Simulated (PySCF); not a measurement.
**Polarisability and C₆ of Rn (radon, neutral)**

[Rn], closed-shell 1S. Calculation: PySCF 2.14, in def2-TZVPPD with the def2 core potential (60 electrons) (7s6p4d2f, 59 functions); a scalar-relativistic core potential. Coupled (time-dependent) response in atomic units; α is the mean over directions.

```json
{"method": "UHF", "mean α (bohr³)": "32.84", "C₆ (like pair)": "399.4", "S(−4)": "175.8"}
{"method": "PBE", "mean α (bohr³)": "35.66", "C₆ (like pair)": "440.4", "S(−4)": "223.6"}
{"method": "PBE0", "mean α (bohr³)": "34.30", "C₆ (like pair)": "420.4", "S(−4)": "200.0"}
{"method": "BP86", "mean α (bohr³)": "35.78", "C₆ (like pair)": "441.2", "S(−4)": "226.6"}
{"method": "PW91", "mean α (bohr³)": "35.38", "C₆ (like pair)": "435.8", "S(−4)": "219.3"}
```

S(−4) is the Cauchy moment in α(ω) = α(0) + S(−4) ω² + …

Reference α: 35 ± 2 bohr³ (recommended; Schwerdtfeger and Nagle, table of static dipole polarizabilities (2023 update)). Published C₆: 408.0 (Gould and Bucko (2016)).

α(iu) at PW91:

```csv
u (hartree),α(iu) (bohr³)
0,35.38
0.0500,34.85
0.100,33.36
0.200,28.73
0.300,23.73
0.500,15.99
0.750,10.41
1.00,7.326
1.50,4.294
2.00,2.896
3.00,1.632
5.00,0.7516
```

A single London oscillator, α(iu) = α/(1 + u²/ω²), gives C₆ = (3/4) ω α². Matching the computed C₆ needs ω = 4 × 435.8 / (3 × 35.38²) = 0.464 hartree.

Energies and moments cover only the electrons outside the core potential. Spin-orbit coupling, which splits the p, d and f shells strongly at this Z, is absent.
